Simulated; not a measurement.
`OC(C(F)F)C(F)F`. Charge 0, multiplicity 1.

```xyz
12

O     1.0944    1.2844    0.0797
C     0.0841    0.3823    0.4080
C    -1.1155    0.5638   -0.5098
F    -2.1310   -0.2412   -0.1057
F    -0.8023    0.2214   -1.7828
C     0.5786   -1.0590    0.4282
F     1.3546   -1.2581    1.5173
F     1.3531   -1.2870   -0.6645
H     1.5327    0.9663   -0.7177
H    -0.2531    0.6187    1.4214
H    -1.4635    1.6007   -0.5110
H    -0.2321   -1.7923    0.4367
```

Problem. What are the harmonic wavenumbers in cm⁻¹ at PBE0-D4/def2-TZVP (finite differences of forces, unscaled)? (An estimate is asked.)

Solution. The program gave: 55, 99, 172, 220, 264, 322, 374, 437, 514, 575, 694, 782, 880, 998, 1122, 1123, 1148, 1182, 1189, 1286, 1323, 1373, 1388, 1403, 1418, 1448, 3093, 3102, 3107, 3826.

Problem. Is this a minimum?

Solution. Yes, all 30 modes are real.

Problem. Give the ideal-gas thermochemistry at 298.15 K and 1 bar (rigid rotor, harmonic oscillator; point group C1, symmetry number 1).

Solution. Zero-point energy 208.9 kJ/mol; H(298) − E = 231.9 kJ/mol; entropy 370.5 J/(mol·K), of which translation 169.8, rotation 118.8, vibration 82.0; G(298) − E = 121.4 kJ/mol. Modes under 100 cm⁻¹ are hindered rotations or soft bends, so the harmonic entropy is rough.

Problem. And at 400, 500, 600, 800 and 1000 K?

Solution. 
```csv
T (K),H − E (kJ/mol),S (J/mol/K),G − E (kJ/mol)
400,245.4,409.4,81.7
500,261.1,444.3,39.0
600,278.8,476.4,-7.1
800,318.4,533.2,-108.2
1000,362.2,582.0,-219.8
```

Wall times of runs on this molecule (12 atoms): PBE0-D4/def2-TZVP relaxation, 40 s; PBE0-D4/def2-TZVP vibrational analysis, 4.6 min. They ran on 4 threads of Arm Neoverse V2. The hosts were shared with other jobs. The program was a development build.
